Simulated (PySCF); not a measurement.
PySCF input for CH9ClOSi3, SMILES CO[Si@H]([SiH3])[SiH2]Cl, PBE0/def2-TZVP. Coordinates come from a B3LYP-D3(BJ)/def2-SVP optimisation. The structure was generated by enumeration; whether it is a known compound was not checked. One conformer was computed; it need not be the lowest.

```python
import numpy as np
from pyscf import gto, scf, dft, lo
from pyscf.data import radii

mol = gto.M(
    atom='''
    C    -2.16795451   -2.09766129    0.12423134
    O    -1.50605401   -1.54954435   -0.99245826
    Si   -0.16485798   -0.54833019   -0.88629594
    Si    1.54396830   -1.47018178    0.46216259
    Si   -0.70530437    1.54697446    0.05245943
    Cl    1.15095967    2.34053450    0.63131059
    H    -1.49011445   -2.71059145    0.74895429
    H    -2.98196581   -2.74708159   -0.23274718
    H    -2.61049913   -1.31666653    0.77129261
    H     0.31351831   -0.35140863   -2.28230821
    H     1.19626266   -1.32712687    1.90690829
    H     1.70749775   -2.92356910    0.15717220
    H     2.83135287   -0.76820187    0.19686455
    H    -1.55328729    1.42409773    1.27335601
    H    -1.35620367    2.51530945   -0.87405932
    ''',
    basis='def2-TZVP',
    charge=0,
    spin=0,
    max_memory=1600,
    verbose=4,
)
mf = dft.RKS(mol, xc='pbe0').density_fit(auxbasis='def2-universal-jkfit')
mf.grids.level = 3
mf.conv_tol = 1e-10
mf.max_cycle = 100
mf.kernel()
mf.analyze()

# [left out here: the lines that compute and print the populations, bond orders and multipoles]
```

It prints:

```
PySCF version 2.14.0

[INPUT] verbose = 4
[INPUT] num. atoms = 15
[INPUT] num. electrons = 82
[INPUT] charge = 0
[INPUT] spin (= nelec alpha-beta = 2S) = 0
[INPUT] symmetry False subgroup None
[INPUT] Mole.unit = angstrom
[INPUT] Symbol           X                Y                Z      unit          X                Y                Z       unit  Magmom
[INPUT]  1 C     -2.167954510000  -2.097661290000   0.124231340000 AA   -4.096840274416  -3.964005340202   0.234763208688 Bohr   0.0
[INPUT]  2 O     -1.506054010000  -1.549544350000  -0.992458260000 AA   -2.846029607703  -2.928214439367  -1.875474301462 Bohr   0.0
[INPUT]  3 Si    -0.164857980000  -0.548330190000  -0.886295940000 AA   -0.311536431649  -1.036193884931  -1.674856591914 Bohr   0.0
[INPUT]  4 Si     1.543968300000  -1.470181780000   0.462162590000 AA    2.917677232010  -2.778240917526   0.873360720120 Bohr   0.0
[INPUT]  5 Si    -0.705304370000   1.546974460000   0.052459430000 AA   -1.332832093759   2.923358051097   0.099133955351 Bohr   0.0
[INPUT]  6 Cl     1.150959670000   2.340534500000   0.631310590000 AA    2.174998556720   4.422969190096   1.193004114638 Bohr   0.0
[INPUT]  7 H     -1.490114450000  -2.710591450000   0.748954290000 AA   -2.815908204757  -5.122275476088   1.415318487918 Bohr   0.0
[INPUT]  8 H     -2.981965810000  -2.747081590000  -0.232747180000 AA   -5.635098693717  -5.191231846935  -0.439828426465 Bohr   0.0
[INPUT]  9 H     -2.610499130000  -1.316666530000   0.771292610000 AA   -4.933128404115  -2.488139139081   1.457531794801 Bohr   0.0
[INPUT] 10 H      0.313518310000  -0.351408630000  -2.282308210000 AA    0.592463740936  -0.664066068509  -4.312937448746 Bohr   0.0
[INPUT] 11 H      1.196262660000  -1.327126870000   1.906908290000 AA    2.260608800444  -2.507906316851   3.603534412763 Bohr   0.0
[INPUT] 12 H      1.707497750000  -2.923569100000   0.157172200000 AA    3.226703105811  -5.524744905241   0.297012412395 Bohr   0.0
[INPUT] 13 H      2.831352870000  -0.768201870000   0.196864550000 AA    5.350481486301  -1.451691142679   0.372020083136 Bohr   0.0
[INPUT] 14 H     -1.553287290000   1.424097730000   1.273356010000 AA   -2.935287570868   2.691154684315   2.406294117969 Bohr   0.0
[INPUT] 15 H     -1.356203670000   2.515309450000  -0.874059320000 AA   -2.562853505430   4.753245979030  -1.651732731424 Bohr   0.0

nuclear repulsion = 518.997495114012
number of shells = 110
number of NR pGTOs = 416
number of NR cGTOs = 264
basis = def2-TZVP
ecp = {}


[settings echo left out]
init E= -1446.97882413799
  HOMO = -0.278855051400152  LUMO = -0.0874916973596669  gap/eV = 5.20726
cycle= 1 E= -1446.83794903469  delta_E= 0.141  |g|= 0.691  |ddm|= 2.78
  HOMO = -0.177521349174204  LUMO = -0.0471874044562525  gap/eV = 3.54657
cycle= 2 E= -1446.63045042644  delta_E= 0.207  |g|= 1.24  |ddm|= 1.22
  HOMO = -0.272054511656507  LUMO = -0.0414291222279546  gap/eV = 6.27564
cycle= 3 E= -1446.92539772405  delta_E= -0.295  |g|= 0.0999  |ddm|= 0.896
  HOMO = -0.269785981069941  LUMO = -0.0409050299283086  gap/eV = 6.22817
cycle= 4 E= -1446.92705863699  delta_E= -0.00166  |g|= 0.0498  |ddm|= 0.117
  HOMO = -0.272572582961539  LUMO = -0.0425777333262543  gap/eV = 6.25848
cycle= 5 E= -1446.92765214242  delta_E= -0.000594  |g|= 0.00782  |ddm|= 0.0486
  HOMO = -0.271901057053998  LUMO = -0.0417053453527179  gap/eV = 6.26394
cycle= 6 E= -1446.92766546479  delta_E= -1.33e-05  |g|= 0.00258  |ddm|= 0.0079
  HOMO = -0.272105814845233  LUMO = -0.0419107505906638  gap/eV = 6.26393
cycle= 7 E= -1446.92766735894  delta_E= -1.89e-06  |g|= 0.000357  |ddm|= 0.00232
  HOMO = -0.272089239550136  LUMO = -0.041880598107281  gap/eV = 6.26430
cycle= 8 E= -1446.92766739256  delta_E= -3.36e-08  |g|= 8.29e-05  |ddm|= 0.000445
  HOMO = -0.272092478694162  LUMO = -0.0418838972782902  gap/eV = 6.26429
cycle= 9 E= -1446.92766739431  delta_E= -1.75e-09  |g|= 2.44e-05  |ddm|= 8.49e-05
  HOMO = -0.272091984988628  LUMO = -0.0418839147725471  gap/eV = 6.26428
cycle= 10 E= -1446.92766739444  delta_E= -1.3e-10  |g|= 6.69e-06  |ddm|= 1.91e-05
  HOMO = -0.272091940228536  LUMO = -0.0418839227515355  gap/eV = 6.26428
cycle= 11 E= -1446.92766739445  delta_E= -9.09e-12  |g|= 2.11e-06  |ddm|= 6.4e-06
  HOMO = -0.272091933835728  LUMO = -0.0418838577180884  gap/eV = 6.26428
Extra cycle  E= -1446.92766739445  delta_E= -2.05e-12  |g|= 2.34e-06  |ddm|= 2.99e-06
converged SCF energy = -1446.92766739445
**** SCF Summaries ****
Total Energy =                       -1446.927667394450964
Nuclear Repulsion Energy =             518.997495114012281
One-electron Energy =                -3034.919032726053047
Two-electron Energy =                 1068.993870217589802
Two-electron Coulomb Energy =         1176.793466211513532
DFT Exchange-Correlation Energy =     -107.799595993923646
HOMO-LUMO gap [eV] =                     6.264280824158627
**** MO energy ****
MO #1   energy= -101.698612496612  occ= 2
MO #2   energy= -66.2803273554128  occ= 2
MO #3   energy= -66.2704372380003  occ= 2
[...]
pop of  3 Si 2px          1.99988
pop of  3 Si 2py          1.99988
pop of  3 Si 2pz          1.99988
pop of  3 Si 3px          0.89399
pop of  3 Si 3py          0.87075
pop of  3 Si 3pz          0.87616
pop of  3 Si 4px          0.00653
pop of  3 Si 4py          0.00736
pop of  3 Si 4pz          0.00810
pop of  3 Si 5px          0.00025
pop of  3 Si 5py          0.00044
pop of  3 Si 5pz          0.00031
pop of  3 Si 6px          0.00002
pop of  3 Si 6py          0.00003
pop of  3 Si 6pz          0.00002
pop of  3 Si 3dxy         0.00557
pop of  3 Si 3dyz         0.00374
pop of  3 Si 3dz^2        0.00587
pop of  3 Si 3dxz         0.00622
pop of  3 Si 3dx2-y2      0.00541
pop of  3 Si 4dxy         0.00113
pop of  3 Si 4dyz         0.00033
pop of  3 Si 4dz^2        0.00269
pop of  3 Si 4dxz         0.00052
pop of  3 Si 4dx2-y2      0.00200
pop of  3 Si 4f-3         0.00093
pop of  3 Si 4f-2         0.00022
pop of  3 Si 4f-1         0.00019
pop of  3 Si 4f+0         0.00073
pop of  3 Si 4f+1         0.00052
pop of  3 Si 4f+2         0.00011
pop of  3 Si 4f+3         0.00014
pop of  4 Si 1s           1.99999
pop of  4 Si 2s           1.99973
pop of  4 Si 3s           1.12850
pop of  4 Si 4s           0.00415
pop of  4 Si 5s           0.00019
pop of  4 Si 2px          1.99988
pop of  4 Si 2py          1.99989
pop of  4 Si 2pz          1.99989
pop of  4 Si 3px          0.63558
pop of  4 Si 3py          0.88153
pop of  4 Si 3pz          0.86244
pop of  4 Si 4px          0.01111
pop of  4 Si 4py          0.00845
pop of  4 Si 4pz          0.00955
pop of  4 Si 5px          0.00041
pop of  4 Si 5py          0.00033
pop of  4 Si 5pz          0.00048
pop of  4 Si 6px          0.00002
pop of  4 Si 6py          0.00002
pop of  4 Si 6pz          0.00003
pop of  4 Si 3dxy         0.00795
pop of  4 Si 3dyz         0.00794
pop of  4 Si 3dz^2        0.00554
pop of  4 Si 3dxz         0.01137
pop of  4 Si 3dx2-y2      0.01081
pop of  4 Si 4dxy         0.00189
pop of  4 Si 4dyz         0.00164
pop of  4 Si 4dz^2        0.00079
pop of  4 Si 4dxz         0.00228
pop of  4 Si 4dx2-y2      0.00114
pop of  4 Si 4f-3         0.00061
pop of  4 Si 4f-2         0.00106
pop of  4 Si 4f-1         0.00019
pop of  4 Si 4f+0         0.00027
pop of  4 Si 4f+1         0.00074
pop of  4 Si 4f+2         0.00102
pop of  4 Si 4f+3         0.00044
pop of  5 Cl 1s           1.99999
pop of  5 Cl 2s           1.99975
pop of  5 Cl 3s           1.86842
pop of  5 Cl 4s           0.00095
pop of  5 Cl 5s           0.00017
pop of  5 Cl 2px          1.99992
pop of  5 Cl 2py          1.99994
pop of  5 Cl 2pz          1.99994
pop of  5 Cl 3px          1.62210
pop of  5 Cl 3py          1.88394
pop of  5 Cl 3pz          1.90777
pop of  5 Cl 4px          0.00208
pop of  5 Cl 4py          0.00195
pop of  5 Cl 4pz          0.00177
pop of  5 Cl 5px          0.00040
pop of  5 Cl 5py          0.00021
pop of  5 Cl 5pz          0.00018
pop of  5 Cl 6px          0.00015
pop of  5 Cl 6py          0.00013
pop of  5 Cl 6pz          0.00012
pop of  5 Cl 3dxy         0.00503
pop of  5 Cl 3dyz         0.00116
pop of  5 Cl 3dz^2        0.00247
pop of  5 Cl 3dxz         0.00378
pop of  5 Cl 3dx2-y2      0.00522
pop of  5 Cl 4dxy         0.00036
pop of  5 Cl 4dyz         0.00011
pop of  5 Cl 4dz^2        0.00021
pop of  5 Cl 4dxz         0.00027
pop of  5 Cl 4dx2-y2      0.00033
pop of  5 Cl 4f-3         0.00040
pop of  5 Cl 4f-2         0.00019
pop of  5 Cl 4f-1         0.00005
pop of  5 Cl 4f+0         0.00015
pop of  5 Cl 4f+1         0.00022
pop of  5 Cl 4f+2         0.00017
pop of  5 Cl 4f+3         0.00027
pop of  6 H 1s            0.88958
pop of  6 H 2s            0.00441
pop of  6 H 3s            0.00237
pop of  6 H 2px           0.00045
pop of  6 H 2py           0.00040
pop of  6 H 2pz           0.00035
pop of  7 H 1s            0.86294
pop of  7 H 2s            0.00530
pop of  7 H 3s            0.00256
pop of  7 H 2px           0.00047
pop of  7 H 2py           0.00032
pop of  7 H 2pz           0.00022
pop of  8 H 1s            0.88973
pop of  8 H 2s            0.00434
pop of  8 H 3s            0.00239
pop of  8 H 2px           0.00026
pop of  8 H 2py           0.00058
pop of  8 H 2pz           0.00037
pop of  9 H 1s            1.06357
pop of  9 H 2s            0.00390
pop of  9 H 3s            0.00054
pop of  9 H 2px           0.00039
pop of  9 H 2py           0.00011
pop of  9 H 2pz           0.00322
pop of  10 H 1s           1.06186
pop of  10 H 2s           0.00313
pop of  10 H 3s           0.00051
pop of  10 H 2px          0.00016
pop of  10 H 2py          0.00006
pop of  10 H 2pz          0.00319
pop of  11 H 1s           1.06049
pop of  11 H 2s           0.00325
pop of  11 H 3s           0.00049
pop of  11 H 2px          0.00007
pop of  11 H 2py          0.00315
pop of  11 H 2pz          0.00015
pop of  12 H 1s           1.04915
pop of  12 H 2s           0.00349
pop of  12 H 3s           0.00042
pop of  12 H 2px          0.00252
pop of  12 H 2py          0.00079
pop of  12 H 2pz          0.00011
pop of  13 H 1s           1.06939
pop of  13 H 2s           0.00365
pop of  13 H 3s           0.00080
pop of  13 H 2px          0.00113
pop of  13 H 2py          0.00006
pop of  13 H 2pz          0.00282
pop of  14 H 1s           1.06205
pop of  14 H 2s           0.00414
pop of  14 H 3s           0.00070
pop of  14 H 2px          0.00067
pop of  14 H 2py          0.00185
pop of  14 H 2pz          0.00148
 [note: PySCF takes these on meta-Lowdin orbitals]
 ** Mulliken atomic charges  **
charge of    0C =     -0.11931
charge of    1O =     -0.60150
charge of    2Si =      0.54180
charge of    3Si =      0.16764
charge of    4Si =      0.40214
charge of    5Cl =     -0.31026
charge of    6H =      0.10245
charge of    7H =      0.12818
charge of    8H =      0.10234
charge of    9H =     -0.07174
charge of   10H =     -0.06891
charge of   11H =     -0.06759
charge of   12H =     -0.05649
charge of   13H =     -0.07784
charge of   14H =     -0.07088
Dipole moment(X, Y, Z, Debye): -1.37016, -1.03476,  0.37103
Mulliken charges [-0.2128 -0.35    0.2854 -0.0341  0.2056 -0.2571  0.1218  0.1395  0.1179
 -0.0061 -0.0015 -0.0058  0.0059 -0.0068 -0.0019] spin [0. 0. 0. 0. 0. 0. 0. 0. 0. 0. 0. 0. 0. 0. 0.]
lowdin charges [-0.3748  0.0455 -0.0159  0.1034 -0.1079  0.1767  0.1068  0.1144  0.1053
 -0.0132 -0.027  -0.0284 -0.0226 -0.0313 -0.031 ] spin [0. 0. 0. 0. 0. 0. 0. 0. 0. 0. 0. 0. 0. 0. 0.]
meta_lowdin charges [-0.1193 -0.6015  0.5418  0.1676  0.4021 -0.3103  0.1025  0.1282  0.1023
 -0.0717 -0.0689 -0.0676 -0.0565 -0.0778 -0.0709] spin [0. 0. 0. 0. 0. 0. 0. 0. 0. 0. 0. 0. 0. 0. 0.]
IAO charges [-0.1998 -0.6357  0.6045  0.2503  0.4822 -0.3317  0.1282  0.1585  0.1285
 -0.0988 -0.0978 -0.0954 -0.0843 -0.1088 -0.0999] spin [0. 0. 0. 0. 0. 0. 0. 0. 0. 0. 0. 0. 0. 0. 0.]
bond order C1-O2: Mayer 0.962, Wiberg (Lowdin) 1.538
bond order C1-Si3: Mayer 0.039, Wiberg (Lowdin) 0.202
bond order O2-Si3: Mayer 1.143, Wiberg (Lowdin) 1.527
bond order Si3-Si4: Mayer 0.927, Wiberg (Lowdin) 1.098
bond order Si3-Si5: Mayer 0.912, Wiberg (Lowdin) 1.079
bond order Si4-Si5: Mayer 0.025, Wiberg (Lowdin) 0.110
bond order Si5-Cl6: Mayer 1.088, Wiberg (Lowdin) 1.755
bond order C1-H7: Mayer 0.967, Wiberg (Lowdin) 0.933
bond order C1-H8: Mayer 0.968, Wiberg (Lowdin) 0.937
bond order C1-H9: Mayer 0.966, Wiberg (Lowdin) 0.937
bond order Si3-H10: Mayer 0.930, Wiberg (Lowdin) 0.900
bond order Si4-H11: Mayer 0.940, Wiberg (Lowdin) 0.959
bond order Si4-H12: Mayer 0.943, Wiberg (Lowdin) 0.957
bond order Si4-H13: Mayer 0.947, Wiberg (Lowdin) 0.959
bond order Si5-H14: Mayer 0.929, Wiberg (Lowdin) 0.947
bond order Si5-H15: Mayer 0.933, Wiberg (Lowdin) 0.951
dipole / D [-1.3702 -1.0348  0.371 ] traceless quadrupole (Buckingham) / D A [[ 3.226  -0.6063 -4.2189]
 [-0.6063 -1.5634 -4.4078]
 [-4.2189 -4.4078 -1.6626]]
ESP charges [-0.2455 -0.2668  0.3309 -0.0101  0.0691 -0.1484  0.1102  0.1373  0.115
 -0.0577 -0.0183 -0.0095 -0.0053 -0.0024  0.0014]
```

Self-consistency was reached.

Cost: roughly 50 core-seconds.
